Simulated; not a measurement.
Born–Oppenheimer molecular dynamics of AlF₄ (5 atoms, charge -1, multiplicity 1). It starts from a relaxed structure.

Theory: RKS PBE/STO-3G.

* ensemble: NVE (velocity Verlet)
* time step: 2 fs
* steps asked: 250
* starting velocities drawn for: 500 K
* seed: 352251

First frame:

```xyz
5
Properties=species:S:1:pos:R:3
F 0.313 -0.221 -1.645
F 1.184 1.001 0.670
Al 0.000 0.000 0.000
F -1.518 0.716 0.191
F 0.021 -1.496 0.785
```

Problem. What does the run give?

Solution. The run went to its last step.

```json
{"steps done": "250", "time covered": "500 fs", "mean temperature over the second half": "243 K", "spread of the potential energy over the second half": "9.2 meV per atom", "mean potential energy of the second half above the start": "20.1 meV per atom"}
```

The conserved energy stayed within 0.36 meV per atom of its start (net change 0.23 meV per atom), so the integration is sound. Over the second half the temperature averaged 0.49 of the 500 K drawn at the start: a run that starts near a minimum puts about half its kinetic energy into the potential. A run of 0.5 ps of so small a system gives no equilibrium averages. Limits of this set-up: minimal basis, an anion without diffuse functions.

Problem. What happens to the structure?

Solution. The same pairs are bonded in the first frame and the last. Pairs count as bonded within 1.25 times the sum of covalent radii (0.12 Å more for H–H). The details hang on the random start.

Problem. How do temperature and energy run in time?

Solution. 
```
time (fs)  T (K)  potential energy less start (eV)  conserved less start (meV/atom)
        0    500                             0.000                             0.00
       16    341                             0.062                             0.08
       32    108                             0.153                             0.20
       48     96                             0.158                             0.28
       64    242                             0.101                             0.30
       80    375                             0.049                             0.20
       96    354                             0.057                             0.09
      112    244                             0.100                             0.06
      128    146                             0.138                             0.10
      144    107                             0.153                             0.24
      160    249                             0.099                             0.31
      176    372                             0.051                             0.29
      192    285                             0.084                             0.22
      208    197                             0.118                             0.05
      224    187                             0.122                             0.04
      240    299                             0.079                             0.12
      256    376                             0.049                             0.19
      272    285                             0.085                             0.29
      288    163                             0.132                             0.28
      304     95                             0.158                             0.19
      320    174                             0.127                             0.07
      336    376                             0.048                             0.03
      352    414                             0.034                             0.16
      368    300                             0.079                             0.23
      384    104                             0.155                             0.30
      400     62                             0.171                             0.30
      416    286                             0.084                             0.14
      432    413                             0.034                             0.07
      448    386                             0.045                             0.10
      464    240                             0.102                             0.18
      480     39                             0.180                             0.30
      496     88                             0.161                             0.28
```

The run took 2.7 min on 1 thread of Arm Neoverse V2, with other jobs on the host, peak memory 0.075 GiB.
